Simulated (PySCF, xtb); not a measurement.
C3H2O, SMILES C=C=C=O.

xtb with GFN2-xTB at its own geometry gives an orbital gap of 1.72 eV and a dipole moment of 2.87 D.

Geometry: r2SCAN-D4/def2-SVP.

Problem. What does PBE0/def2-TZVPD (PySCF) give? (An estimate is asked for; the answer gives what the named calculation found.)

Solution. gap 4.04 eV (levels -6.88 and -2.85 eV), dipole 2.60 D.
